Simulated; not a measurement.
Consider the hydrogenolysis of the Si–N bond: `N[SiH]1C[SiH2]1` + H₂ → `C1[SiH2][SiH2]1` + NH₃.

Program: an electronic-structure code. Geometries: PBE0-D4/def2-TZVP. ΔE: electronic, gas phase. CBS: MP2 limit from def2 TZ/QZ plus the TZ coupled-cluster correction, frozen cores. This one scheme is used for every species. Functionals use def2-TZVPP. Each species was taken in one conformer, which may not be the lowest.

| level | ΔE (kJ/mol) |
| --- | --- |
| B97M-V | 16.6 |
| PBE-QIDH | 18.0 |
| r2SCANh | 20.0 |
| HF/def2-SVP | -2.2 |
| MP2/def2-SVP | 13.4 |
| MP2/def2-TZVPP | 24.5 |
| SCS-MP2/def2-TZVPP | 20.2 |
| MP2/def2-QZVPP | 26.0 |

**Question.** What does CCSD(T)/CBS give? (Best estimate.)

**Answer.** The calculation gave: +19.2 kJ/mol. The listed levels differ from it by -2.6, -1.2, 0.8, -21.4, -5.8, 5.3, 1.0, 6.8 kJ/mol.

Largest T1 diagnostic among the species: 0.013.

Leaving LDA and LC-ωPBE aside and taking each functional with its dispersion term where it has one, the values, not all of them listed here, spread over 5.8 kJ/mol, from B97M-V to BLYP-D4. LDA lies +8.5 kJ/mol from PBE without D4. At CCSD(T), def2-SVP lies −13.8 kJ/mol from the extrapolated value and def2-TZVPP −2.3 kJ/mol.

CCSD(T)/CBS has its own doubt, a few kJ/mol and more with outer-core shells, so smaller differences from it don't rank the levels.

Wall-clock times of runs on species here (2 to 11 atoms): CCSD(T)/def2-SVP single point (4 runs), 0.1 to 2.9 s each; PBE0-D4/def2-TZVP vibrational analysis (4 runs), 0.15 s to 2.1 min each. They ran on 2 threads of various AMD EPYC and Intel Xeon processors (where recorded). Some hosts were shared, and the program was a development build.
